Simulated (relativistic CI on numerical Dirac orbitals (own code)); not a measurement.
Inner-shell lines of Ga26+

Method of calculation: Dirac-Coulomb-Breit CI, KLI orbitals optimised for each configuration, model QED (radiative potential, 1s self-energy scaled to tabulated hydrogen-like ionisation energies), valence Slater integrals scaled by 0.9 (own radial code, finite nucleus).

Configurations in the expansion: 1s²2s²2p, 1s2s²2p², 1s2s²2p3p, 1s²2s2p², 1s2s2p³, 1s2s2p²3p. Levels of other configurations are missing.

The table holds the strongest lines. The upper levels have an inner-shell vacancy. Auger decay, open to those above the ionisation limit, is not computed, and radiative decays to configurations outside the model are missing too. Absolute energies can be off by a few tenths of a per cent, and at this charge the scaling can make term splittings too narrow, so close lines can change order. LS names give the leading component, which can be well under half, for lower levels too. Brackets number the levels in order of energy.

| E (eV) | Upper | Lower | A (s⁻¹) | gA (s⁻¹) |
| --- | --- | --- | --- | --- |
| 9436.4 | 1s2s²2p² ⁴P5/2 [13] | 1s²2s²2p ²P°3/2 [2] | 1.63e+14 | 9.77e+14 |
| 9451.4 | 1s2s2p³ ²D°5/2 [33] | 1s²2s2p² ²P3/2 [10] | 3.46e+14 | 2.07e+15 |
| 9457.3 | 1s2s2p³ ²P°1/2 [34] | 1s²2s2p² ²S1/2 [9] | 3.75e+14 | 7.50e+14 |
| 9460.3 | 1s2s2p³ ⁴D°7/2 [23] | 1s²2s2p² ⁴P5/2 [5] | 4.12e+14 | 3.30e+15 |
| 9461.9 | 1s2s2p³ ⁴S°3/2 [24] | 1s²2s2p² ⁴P5/2 [5] | 5.10e+14 | 2.04e+15 |
| 9463.9 | 1s2s2p³ ⁴D°5/2 [22] | 1s²2s2p² ⁴P3/2 [4] | 4.55e+14 | 2.73e+15 |
| 9465.8 | 1s2s2p³ ²D°3/2 [28] | 1s²2s2p² ²D3/2 [6] | 3.60e+14 | 1.44e+15 |
| 9467.8 | 1s2s2p³ ²P°3/2 [35] | 1s²2s2p² ²S1/2 [9] | 4.98e+14 | 1.99e+15 |
| 9467.9 | 1s2s2p³ ²D°5/2 [30] | 1s²2s2p² ²D5/2 [8] | 7.84e+14 | 4.71e+15 |
| 9473.1 | 1s2s²2p² ²D5/2 [17] | 1s²2s²2p ²P°3/2 [2] | 3.44e+14 | 2.06e+15 |
| 9473.2 | 1s2s2p³ ²D°3/2 [31] | 1s²2s2p² ²P1/2 [7] | 3.38e+14 | 1.35e+15 |
| 9473.4 | 1s2s2p³ ⁴S°3/2 [24] | 1s²2s2p² ⁴P3/2 [4] | 7.10e+14 | 2.84e+15 |
| 9473.8 | 1s2s2p³ ²P°1/2 [32] | 1s²2s2p² ²P1/2 [7] | 5.12e+14 | 1.02e+15 |
| 9474.2 | 1s2s2p³ ⁴D°3/2 [20] | 1s²2s2p² ⁴P1/2 [3] | 6.82e+14 | 2.73e+15 |
| 9478.4 | 1s2s2p³ ⁴S°3/2 [29] | 1s²2s2p² ²D3/2 [6] | 3.32e+14 | 1.33e+15 |
| 9480.3 | 1s2s2p³ ⁴P°3/2 [25] | 1s²2s2p² ⁴P5/2 [5] | 1.90e+14 | 7.59e+14 |
| 9481.1 | 1s2s2p³ ⁴D°1/2 [21] | 1s²2s2p² ⁴P1/2 [3] | 5.16e+14 | 1.03e+15 |
| 9483.4 | 1s2s²2p² ²P1/2 [14] | 1s²2s²2p ²P°1/2 [1] | 1.03e+15 | 2.06e+15 |
| 9483.4 | 1s2s2p³ ²P°3/2 [36] | 1s²2s2p² ²P3/2 [10] | 4.33e+14 | 1.73e+15 |
| 9483.7 | 1s2s2p³ ²D°3/2 [31] | 1s²2s2p² ²D3/2 [6] | 4.73e+14 | 1.89e+15 |
| 9484.1 | 1s2s2p³ ⁴P°5/2 [27] | 1s²2s2p² ⁴P5/2 [5] | 6.09e+14 | 3.65e+15 |
| 9484.3 | 1s2s2p³ ²P°1/2 [32] | 1s²2s2p² ²D3/2 [6] | 7.90e+14 | 1.58e+15 |
| 9485.6 | 1s2s2p³ ²P°1/2 [37] | 1s²2s2p² ²P3/2 [10] | 1.23e+15 | 2.46e+15 |
| 9486.0 | 1s2s2p³ ²D°5/2 [33] | 1s²2s2p² ²D5/2 [8] | 3.13e+14 | 1.88e+15 |
| 9486.7 | 1s2s²2p² ²D3/2 [15] | 1s²2s²2p ²P°1/2 [1] | 6.66e+14 | 2.67e+15 |
| 9489.9 | 1s2s²2p² ²P3/2 [18] | 1s²2s²2p ²P°3/2 [2] | 1.17e+15 | 4.68e+15 |
| 9491.1 | 1s2s2p³ ²P°1/2 [34] | 1s²2s2p² ²P1/2 [7] | 3.84e+14 | 7.69e+14 |
| 9491.8 | 1s2s2p³ ⁴P°3/2 [25] | 1s²2s2p² ⁴P3/2 [4] | 2.21e+14 | 8.85e+14 |
| 9492.8 | 1s2s2p³ ⁴P°1/2 [26] | 1s²2s2p² ⁴P3/2 [4] | 5.00e+14 | 1.00e+15 |
| 9494.4 | 1s2s2p³ ²D°3/2 [28] | 1s²2s2p² ⁴P5/2 [5] | 2.25e+14 | 8.99e+14 |
| 9500.7 | 1s2s2p³ ²P°3/2 [35] | 1s²2s2p² ²D5/2 [8] | 5.81e+14 | 2.33e+15 |
| 9501.4 | 1s2s²2p² ²S1/2 [19] | 1s²2s²2p ²P°3/2 [2] | 5.87e+14 | 1.17e+15 |
| 10985.7 | 1s2s2p²3p ⁴D°7/2 [71] | 1s²2s2p² ⁴P5/2 [5] | 1.09e+14 | 8.72e+14 |
| 11023.2 | 1s2s²2p3p ²D3/2 [44] | 1s²2s²2p ²P°1/2 [1] | 1.90e+14 | 7.59e+14 |
| 11024.2 | 1s2s²2p3p ²D5/2 [57] | 1s²2s²2p ²P°3/2 [2] | 1.49e+14 | 8.95e+14 |

The calculation behind this needed 0.41 s of wall time on one thread (processor not recorded).
